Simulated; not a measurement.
A set of 12 reactions (ligand exchange), with CCSD(T)/CBS values in kJ/mol:

```json
{"reaction": "`BC([SiH3])[SiH2]Cl` + `BN` → `BN[SiH2]Cl` + `BC[SiH3]`", "ΔE": "-28.6"}
{"reaction": "`N[SiH2]C[SiH](N)Cl` + `N[SiH3]` → `N[SiH](Cl)N[SiH3]` + `C[SiH2]N`", "ΔE": "-54.5"}
{"reaction": "`CS[Si]N` + H–F → `N[Si]F` + CH₃SH", "ΔE": "-68.1"}
{"reaction": "`[Cl][In]([Cl])[Cl]` + `CNC` → `C[N](C)[In]([Cl])[Cl]` + HCl", "ΔE": "86.6"}
{"reaction": "`CO[Si](C)(O)Cl` + H–F → `CO[Si](C)(O)F` + HCl", "ΔE": "-45.5"}
{"reaction": "`OC#C[SiH3]` + `BNCC` → `BN([SiH3])CC` + `C#CO`", "ΔE": "9.5"}
{"reaction": "`C[Si]N(C)C` + H₂S → `C[Si]S` + `CNC`", "ΔE": "5.7"}
{"reaction": "`O[SiH2][SiH2]CCl` + H₂Se → `O[SiH2][SiH2][SeH]` + `CCl`", "ΔE": "-80.1"}
{"reaction": "`B[SiH2]OBF` + `C[NH][GeH3]` → `C[N]([GeH3])BF` + `B[SiH2]O`", "ΔE": "7.1"}
{"reaction": "`C[Si](C)(F)C#N` + H–F → `C[Si](F)(F)C#N` + CH₄", "ΔE": "-141.6"}
{"reaction": "`[OH][Sn][Br]` + `O[SiH3]` → `[OH][Sn][O][SiH3]` + HBr", "ΔE": "49.8"}
{"reaction": "`[Cl][SnH2][Si](Cl)(Cl)Cl` + CH₃SH → `C[S][SnH2][Cl]` + `Cl[SiH](Cl)Cl`", "ΔE": "-43.3"}
```

Computed with an electronic-structure code on PBE0-D4/def2-TZVP structures; ΔE is electronic, products minus reactants. CCSD(T)/CBS is the MP2 limit (def2-TZVPP, def2-QZVPP) plus CCSD(T) − MP2 in def2-TZVPP, frozen cores. This one scheme is used for every species. DFT in def2-TZVPP. Elements past krypton have def2 core potentials. For Br, Ge, In, Se, Sn outer-core shells are correlated without core-valence functions, which leaves a few kJ/mol of doubt a bond. Scalar relativity is left out up to krypton. One conformer a species, not always the lowest.

(1) Give the mean, mean absolute and largest difference (level minus CCSD(T)/CBS, kJ/mol) for: PBE-D4, r2SCAN-D4, PBE0-D4, ωB97X-V, ωB97M-V, PBE, r2SCAN, PBE0, MP2/def2-TZVPP, CCSD(T)/def2-TZVPP, MP2/def2-QZVPP, SCS-MP2/def2-QZVPP, HF/CBS(def2), MP2/CBS(def2). (An estimate is asked.)

The largest T1 diagnostic in the set is 0.016, for `[OH][Sn][O][SiH3]` (customary mark 0.02).

CCSD(T)/CBS is a level of theory with its own doubt, and the functionals carry their triple-zeta basis error, so these figures describe this set and don't rank the functionals.

## Answers

(1) The calculation gave: 
```csv
level,mean,mean absolute,largest
PBE-D4,5.3,7.5,11.5
r2SCAN-D4,1.3,4.3,11.7
PBE0-D4,4.9,7.0,12.8
ωB97X-V,0.2,3.7,10.8
ωB97M-V,0.6,3.4,11.7
PBE,4.0,6.7,17.5
r2SCAN,0.9,4.9,13.7
PBE0,3.7,6.5,18.2
MP2/def2-TZVPP,-0.1,2.2,4.7
CCSD(T)/def2-TZVPP,-0.7,2.4,-5.7
MP2/def2-QZVPP,0.1,2.1,5.0
SCS-MP2/def2-QZVPP,-1.9,2.9,-6.0
HF/CBS(def2),-5.7,18.7,40.5
MP2/CBS(def2),0.6,2.9,7.6
```

Wall times of runs on species here (2 to 15 atoms): PBE-D4/def2-TZVPP single point (43 runs), 0.2 to 9.5 s each on 2 to 4 threads, plus one NVIDIA H100 GPU for 5 of the runs; B97M-V/def2-TZVPP single point (37 runs), 0.45 to 22 s each on 2 to 4 threads, plus one NVIDIA H100 GPU for 2 of the runs; MP2/def2-QZVPP single point (29 runs), 3.9 to 62 s each on 2 to 4 threads, plus one NVIDIA H100 GPU for 5 of the runs; PBE0-D4/def2-TZVP vibrational analysis (36 runs), 1.2 s to 7.2 min each on 2 to 4 threads, plus one NVIDIA H100 GPU for one of the runs. They ran on various AMD EPYC, Arm Neoverse and Intel Xeon processors (where recorded). Some hosts and some GPUs were shared with other jobs. The program was a development build.
